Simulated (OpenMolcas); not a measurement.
# Mo4+: moving the ligands

Mo4+ with 6 ligands (cyanide (C-bound)) in octahedral coordination (Oh) at 2.03 Å. A charge of +0.333 e stands 2.8 Å behind each ligand. Ligand basis ANO-RCC-VDZP.
```
Mo    0.0000    0.0000    0.0000
C     2.0300    0.0000    0.0000
N     3.1900    0.0000    0.0000
C     0.0000    2.0300    0.0000
N     0.0000    3.1900    0.0000
C    -2.0300    0.0000    0.0000
N    -3.1900    0.0000    0.0000
C     0.0000   -2.0300    0.0000
N     0.0000   -3.1900    0.0000
C     0.0000    0.0000    2.0300
N     0.0000    0.0000    3.1900
C     0.0000    0.0000   -2.0300
N     0.0000    0.0000   -3.1900
```

```yaml
Program: OpenMolcas 26.06
Method: CASSCF
Basis: ANO-RCC-VDZP [6s5p3d1f]
Scalar_Hamiltonian: DKH2, point nucleus
Active_space: 2 electrons in 5 orbitals (4d)
State_averaging: 2S+1 = 3 even, 10 roots; 2S+1 = 1 even, 15 roots
Spin-orbit_coupling: state interaction with AMFI integrals over the reference wave functions
```

Runs around this geometry, states (labels of O, the rotations of Oh). Energies in cm-1 above the lowest state or level, χT in cm3 K/mol; under a threefold ground state the first gap can be a small split of the lowest multiplet, not the spin-orbit step.

```
R (Å)  Ground state  First state of that spin  First gap with spin-orbit (degeneracies)  χT at 300 K  First state of another spin
 1.99           3T1                 3T2 61368                                4.6 (2, 3)        0.530                     1T2 7691
 2.03           3T1                 3T2 56441                                6.0 (2, 3)        0.513                     1T2 8090
 2.12           3T1                 3T2 46771                                9.6 (2, 3)        0.479                     1T2 8865
```

Taking the first state of the same spin as R^-n, n = -ln(46771 / 61368) / ln(2.12 / 1.99) = 4.3 between the shortest and longest distance.

An orbital triplet at a regular site is open to Jahn-Teller coupling, which can distort the site and quench the lowest spin-orbit gaps and is left out. Without dynamic correlation the repulsion within the d shell is too large (B by tens of per cent), so at a given field states of lower spin stand too high. With metal d orbitals alone the field can be off either way by tens of per cent. Ligand-to-metal charge-transfer states are missing. With cyanide B can be far above the real value. With no ligand orbital active B as a rule stays too high, so bands that hang on it stand too high and its fall with covalency is understated. No π* orbital is active, which lowers the field, and the bond length is a model value, so 10Dq can be off either way by tens of per cent, and charge-transfer states below the high d-d states are missing. The least metal-like active orbital is 67 % on the metal (Löwdin) and no ligand orbital is active, so the numbers are rough (holds for R = 1.99). The least metal-like active orbital is 68 % on the metal (Löwdin) and no ligand orbital is active, so the numbers are rough (holds for R = 2.03). The least metal-like active orbital is 70 % on the metal (Löwdin) and no ligand orbital is active, so the numbers are rough (holds for R = 2.12). No measured value stands beside these numbers; the geometry is a model, was not optimised and need not be the one that this ion takes.

Cost: 3 timed runs behind this (inputs of 13 atoms) took 44 to 61 s of wall time each, on one thread of Arm Neoverse V1 or Arm Neoverse V2. Launch command: `OMP_NUM_THREADS=1 MOLCAS_MEM=2457 MOLCAS_PROJECT=a pymolcas a.inp > a.log`. The hosts were shared with other jobs.
